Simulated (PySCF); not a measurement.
Order these species by their calculated properties.

Species are written as SMILES; each is one conformer at its optimised geometry, gas phase, non-relativistic unless stated. Electronic properties by PySCF.

The conformers computed, where there is a choice (atom-mapped SMILES and torsion angles):
- `[CH3:1][C:2]([CH3:3])=[C:4]([C:5]#[C:6][CH2:7][F:8])[CH2:9][Cl:10]`: C2–C4–C9–Cl10 79°
- `[NH2:1][C:2](=[O:3])[Si@@H:4]1[CH2:5][C@H:6]([CH2:7][SiH3:8])[SiH2:9]1`: N1–C2–Si4–C5 24°, C5–C6–C7–Si8 59°, H–N1–C2–O3 176°, H–N1–C2–O3 3°
- `[CH3:1][N:2]([CH3:3])[c:4]1[cH:5][cH:6][cH:7][n:8][cH:9]1`: C1–N2–C4–C5 -5°
- `[CH3:1][Si@H:2]([C:3]#[C:4][C:5]([NH2:6])=[O:7])[SiH2:8][SiH3:9]`: C1–Si2–Si8–Si9 121°, H–N6–C5–C4 1°, H–N6–C5–C4 179°
- `[CH2:1]=[CH:2][P@:3]([CH3:4])(=[O:5])[C:6](=[CH2:7])[CH3:8]`: C1–C2–P3–C4 125°, C2–P3–C6–C7 -58°
- `[CH:1]#[C:2][C:3](=[CH2:4])[Si@:5]1([PH2:6])[CH2:7][CH2:8][O:9]1`: C2–C3–Si5–P6 38°, H–P6–Si5–C3 -35°, H–P6–Si5–C3 58°
- `[CH:1]#[C:2][C:3]#[C:4][CH2:5][Si@H:6]([PH2:7])[O:8][CH3:9]`: C4–C5–Si6–P7 164°, C5–Si6–O8–C9 -59°, H–P7–Si6–C5 67°, H–P7–Si6–C5 160°
- `[CH3:1][CH2:2][C@H:3]([SiH2:4][Cl:5])[SiH2:6][S:7][CH3:8]`: C1–C2–C3–Si4 64°, C2–C3–Si4–Cl5 167°, C2–C3–Si6–S7 -39°, C3–Si6–S7–C8 -176°
- `[CH3:1][CH2:2][C@H:3]([F:4])[C:5]([F:6])([F:7])[C:8](=[O:9])[Cl:10]`: C1–C2–C3–F4 -67°, C2–C3–C5–F6 -73°, C3–C5–C8–O9 73°

The conformers of `CN[Si@H]1CCOC(=O)C1`, `CCO[Si@@H](O)[SiH2][SiH2]C` and `ClC[C@@H]1CC[C@@H](Cl)CO1` aren't listed.

(1) Rank by HOMO–LUMO gap, highest first (PBE0/pcSseg-1 at GFN2-xTB geometries).
A. `CN[Si@H]1CCOC(=O)C1`
B. `ClC[C@@H]1CC[C@@H](Cl)CO1`
C. `NC(=O)[Si@@H]1C[C@H](C[SiH3])[SiH2]1`
D. `CCO[Si@@H](O)[SiH2][SiH2]C`
E. `CC(C)=C(C#CCF)CCl`

(2) Rank by HOMO energy, lowest first (PBE0/pcSseg-1 at GFN2-xTB geometries).
A. `C#CC#CC[Si@H](P)OC`
B. `C[Si@H](C#CC(N)=O)[SiH2][SiH3]`
C. `CN[Si@H]1CCOC(=O)C1`
D. `CN(C)c1cccnc1`
E. `C#CC(=C)[Si@]1(P)CCO1`
F. `C=C[P@](C)(=O)C(=C)C`
G. `CS(C)(=O)=O`

(3) Give the two extremes of that set in hartree.

(4) Rank by dipole moment, lowest first (PBE0/pcSseg-1 at GFN2-xTB geometries).
A. `C#CC(=C)[Si@]1(P)CCO1`
B. `C#CC#CC[Si@H](P)OC`
C. `CC[C@H](F)C(F)(F)C(=O)Cl`
D. `CN(C)c1cccnc1`
E. `CC[C@H]([SiH2]Cl)[SiH2]SC`

(5) Rank by smallest rotational constant, lowest first (GFN2-xTB).
A. `CS(C)(=O)=O`
B. `C[Si@H](C#CC(N)=O)[SiH2][SiH3]`
C. `C=C[P@](C)(=O)C(=C)C`
D. `CC[C@H](F)C(F)(F)C(=O)Cl`
E. `CN(C)C1=CC=CN=C1`
F. `C(#CCF)C(CCl)=C(C)C`

(6) Give the two extremes of that set in cm⁻¹.

Results:

(1) B (8.40 eV), A (7.44 eV), D (7.13 eV), C (6.16 eV), E (5.63 eV).

(2) G (-8.37 eV), B (-7.66 eV), F (-7.55 eV), E (-7.29 eV), C (-7.11 eV), A (-6.99 eV), D (-5.77 eV).

(3) `CS(C)(=O)=O`: -0.307 Eh; `CN(C)c1cccnc1`: -0.212 Eh.

(4) B (0.97 D), E (1.18 D), A (1.69 D), C (2.56 D), D (3.89 D).

(5) B (0.367 GHz), F (0.431 GHz), D (0.689 GHz), E (0.944 GHz), C (1.313 GHz), A (4.005 GHz).

(6) `C[Si@H](C#CC(N)=O)[SiH2][SiH3]`: 0.0122 cm⁻¹; `CS(C)(=O)=O`: 0.1336 cm⁻¹.

Timing: 13 timed runs behind this (PBE0/pcSseg-1 NMR shielding; inputs of 11 to 22 atoms) took 8.3 s to 3 min of wall time each (median 71 s), on one thread of various AMD EPYC, Arm Neoverse and Intel Xeon processors (where recorded). Some hosts were shared with other jobs.
